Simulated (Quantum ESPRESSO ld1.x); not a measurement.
Results of a calculation; reference values are marked as such.
All-electron atom: Es in [Rn] 5f11.5 7s1.5 (fractional occupations, a model configuration). Level of theory: Dirac Kohn-Sham, PBE, spin-unpolarised, spherical densities, point nucleus; open shells fill j = l - 1/2 first (ld1.x of Quantum ESPRESSO 7.5).

Spin-orbit splittings of the eigenvalues, e(l+1/2) - e(l-1/2), with zeta = 2 splitting/(2l+1) and mean radii in bohr:

| shell | occ. | splitting (eV) | zeta (eV) | <r> j=l-1/2 | <r> j=l+1/2 |
|---|---|---|---|---|---|
| 2p | 6 | 5558 | 3705 | 0.04023 | 0.05148 |
| 3p | 6 | 1305 | 870.3 | 0.1228 | 0.1430 |
| 3d | 10 | 252.3 | 100.9 | 0.1227 | 0.1285 |
| 4p | 6 | 352.7 | 235.2 | 0.2808 | 0.3193 |
| 4d | 10 | 62.85 | 25.14 | 0.3133 | 0.3243 |
| 4f | 14 | 17.34 | 4.954 | 0.3076 | 0.3129 |
| 5p | 6 | 90.40 | 60.27 | 0.5965 | 0.6778 |
| 5d | 10 | 13.36 | 5.344 | 0.7434 | 0.7714 |
| 5f | 11.5 | 1.718 | 0.4909 | 1.174 | 1.247 |
| 6p | 6 | 13.41 | 8.937 | 1.442 | 1.743 |

The calculation behind this needed 1 s on one thread (processor not recorded).
